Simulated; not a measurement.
H$_{4}$Al$_{2}$Br$_{4}$N$_{2}$, singlet, at a GFN2-xTB geometry (such geometries of metal compounds can be far from the true shape); the program with B3LYP/cc-pVDZ.

The input:
Input:
```yaml
crystal:
  periodic: [false, false, false]
  atoms:
    - {symbol: Al, position_ang: [1.39388272, -0.03933318, -0.06067796]}
    - {symbol: Al, position_ang: [-1.39334171, 0.03951266, 0.07194146]}
    - {symbol: N, position_ang: [0.03942794, 1.40161645, -0.00465320]}
    - {symbol: H, position_ang: [0.01825740, 2.02303642, -0.81903963]}
    - {symbol: H, position_ang: [0.09563557, 2.02841599, 0.80399711]}
    - {symbol: Br, position_ang: [2.51534429, -0.03656274, 1.88518631]}
    - {symbol: Br, position_ang: [2.28472899, -0.09935399, -2.12116057]}
    - {symbol: N, position_ang: [-0.03755230, -1.40099420, 0.04370314]}
    - {symbol: H, position_ang: [-0.09356366, -2.04801947, -0.74879749]}
    - {symbol: H, position_ang: [-0.01506056, -2.00168501, 0.87353261]}
    - {symbol: Br, position_ang: [-2.32318790, 0.10031112, 2.11540937]}
    - {symbol: Br, position_ang: [-2.47761199, 0.03536455, -1.89456277]}
basis:
  gaussian:
    orbitals: cc-pVDZ
hamiltonian:
  xc: b3lyp
```

Problem. What does the program print? Leave out banner, timings and long lists.

Solution. 
```
Functional definition: B3LYP
2066 factors; integrals over basis functions are off by at most 1.4e-3 eV
mean field evaluation 1: about -296427.0416 eV, gradient 7.3e1 eV
mean field evaluation 2: about -296413.0128 eV, gradient 1.0e2 eV
mean field evaluation 4: about -296437.3487 eV, gradient 4.8e0 eV
mean field evaluation 8: about -296437.4766 eV, gradient 1.6e-1 eV
mean field evaluation 16: about -296437.4767 eV, gradient 1.1e-5 eV
mean field -296437.47671653 eV, -10893.8763367938 hartree, gradient 7.6e-6 eV, S^2 0.000000; 0 other end points of the search recorded, 0 dependent functions left out
reference -296437.47704575 eV, -10893.8763488924 hartree; 92, 92 occupied and 100, 100 virtual orbitals, 2066 factors
Total energy: -296437.47704575 eV, -10893.8763488924 hartree
```
